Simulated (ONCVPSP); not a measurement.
Before and after: ONCV potential for plutonium (Pu)

Pu, optimised norm-conserving Vanderbilt (ONCV), made with ONCVPSP 4.0.1 (LDA (Perdew-Wang 92), scalar-relativistic). Core [Xe] 4f14 5d10, reference 5f6 6s2 6p6 7s2. Waves: 6s+7s: rc 2.35 bohr, ncon 4, nbas 8, qcut 5.2 1/bohr, 2 projectors; 6p: rc 2.55 bohr, ncon 3, nbas 6, qcut 4.6 1/bohr, 2 projectors, debl 2.3 Ha; d scattering state at 0.13 Ha: rc 2.45 bohr, ncon 3, nbas 7, qcut 3.7 1/bohr, 2 projectors, debl 1.2 Ha; 5f: rc 1.60 bohr, ncon 4, nbas 8, qcut 12.3 1/bohr, 2 projectors, debl 1.9 Ha. Local part: polynomial inside 1.15 bohr (lpopt 5, dvloc0 1 Ha). Core correction: Teter function, fcfact 3.5, rcfact 1.65.

In the d channel the program set the typed energies aside and used 0.050, 1.250 Ha.

All-electron outer shells of the reference configuration (LDA (PZ), scalar-relativistic, ld1.x):

```
shell  level (eV)  outermost node (bohr)  outermost maximum (bohr)
   6s      -49.25                   0.75                      1.29
   6p      -22.54                   0.85                      1.56
   7s       -4.04                   1.69                      3.43
   5f       -2.13                   0.42                      0.99
```

Change: local potential polynomial inside 1.55 bohr (lpopt 4, dvloc0 4 Ha).

Cutoffs: the cutoffs (Ha) at which the residual kinetic energy of the hardest occupied pseudo-wave falls to 1 and 0.1 mHa per electron; they do not see the model core or the augmentation charge, which bear on the density cutoff. Errors are all-electron minus pseudo energies relative to the spin-unpolarised reference configuration.

Problem. Predict the effect on cutoff, ghosts and configuration errors.

Solution. The potential gets neither clearly harder nor softer (50 Ha and 57 Ha → 50 Ha and 57 Ha); the bound ghost in p, s disappears; the errors of the 3 common tests hardly move; the range in which the p phases agree widens (upper end -0.3 → 4.4). In the separable form a ghost depends on how the local part lies against the semilocal potential of the channel, so the choice of the local part can create or remove one.

```tsv
quantity	base	changed
cutoff, loose	50 Ha	50 Ha
cutoff, tight	57 Ha	57 Ha
bound ghosts	s, p	none
GHOST(+) flags under 300 eV	d at 76.6 eV	s at 158.8 eV
tests with a reliable result	3 of 4	3 of 4
error for 5f6 6s2 6p6 7s1, meV [ΔE 6.57 eV]	-4.7	-4.7
error for 5f6 6s2 6p6 7s0, meV [ΔE 18.55 eV]	-14	-14
error for 5f5 6s2 6p6 6d1 7s2, meV [ΔE 1.80 eV]	+43	+38
s: phases at 2.38 bohr within 0.05 rad from the reference energy up to (Ha; the scan ends near 5)	4.3	4.5
p: phases at 2.59 bohr within 0.05 rad from the reference energy up to (Ha; the scan ends near 5)	-0.3	4.4
d: phases at 2.48 bohr within 0.05 rad from the reference energy up to (Ha; the scan ends near 5)	2.4	2.7
f: phases at 1.62 bohr within 0.05 rad from the reference energy up to (Ha; the scan ends near 5)	to the end of the scan	to the end of the scan
rms error of d²Exc/dni dnj with the model core, mHa	1.69	1.70
```

 A true bound ghost makes a file unfit for plane-wave use even where its test errors are small: the radial tests pick states by their node count and pass the ghost by.

The phases are scanned on a grid, which can step over a narrow ghost, so a range of agreement may be shorter than given.

Run times: of two timed runs behind this, the shorter took 11 s of wall time and the longer 12 s, on one thread (processor not recorded).
